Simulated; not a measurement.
Species: Ts I. Configuration: [Rn] 5f14 6d10 7s2 7p5 (a chosen configuration; the ground configuration is not known). Method: Dirac Kohn-Sham, LDA (Slater exchange, Perdew-Wang correlation), spin-unpolarised, spherical densities, finite nucleus; open shells fill j = l - 1/2 first; Fermi nuclear charge, rms radius 6.13 fm (estimated from 0.836 A^(1/3) + 0.57 fm); computed with a radial shooting solver on a logarithmic mesh with Libxc functionals. Some entries of the table are withheld. Estimate them.

orbital,occ.,eigenvalue (eV),<1/r> (bohr^-1),<r> (bohr)
1s1/2,2,-216044.8,209.3,0.008997
2s1/2,2,-44908.34,57.15,0.03682
2p1/2,2,-44012.23,(1),0.02802
2p3/2,4,-30002.17,(2),0.04238
3s1/2,2,-12168.14,19.70,0.09845
3p1/2,2,(3),19.99,0.09032
3p3/2,4,(4),12.43,0.1159
3d3/2,4,-7443.878,12.33,0.09852
3d5/2,6,-6896.251,11.32,0.1053
4s1/2,2,-3562.281,8.306,0.2114
4p1/2,2,-3310.507,8.304,0.2061
4p3/2,4,-2322.901,5.741,0.2523
4d3/2,4,-1919.889,5.577,0.2431
4d5/2,6,-1768.940,5.215,0.2550
4f5/2,6,-1241.667,5.010,0.2337
4f7/2,8,-1196.591,4.876,0.2392
5s1/2,2,-974.0311,3.847,0.4148
5p1/2,2,-856.7790,3.769,0.4188
5p3/2,4,-563.3814,2.775,0.5072
5d3/2,4,-389.8285,2.579,0.5307
5d5/2,6,-349.8058,2.428,0.5558
6s1/2,2,(5),1.751,0.8249
6p1/2,2,-157.2217,1.651,0.8668
5f5/2,6,-141.9313,2.093,0.6201
5f7/2,8,-132.7664,2.037,0.6346
6p3/2,4,-88.5791,1.231,1.081
6d3/2,4,-33.7145,0.9998,1.309
6d5/2,6,-27.4361,0.9296,1.398
7s1/2,2,-23.7030,0.6961,1.891
7p1/2,2,-12.3671,0.5878,2.217
7p3/2,3,-4.7686,0.3974,3.172

Answer. 
(1) 2p1/2 <1/r> (bohr^-1): 58.81
(2) 2p3/2 <1/r> (bohr^-1): 30.31
(3) 3p1/2 eigenvalue (eV): -11678.23
(4) 3p3/2 eigenvalue (eV): -8264.090
(5) 6s1/2 eigenvalue (eV): -202.7881

The run behind this took 0.25 s of wall time on one thread (processor not recorded).
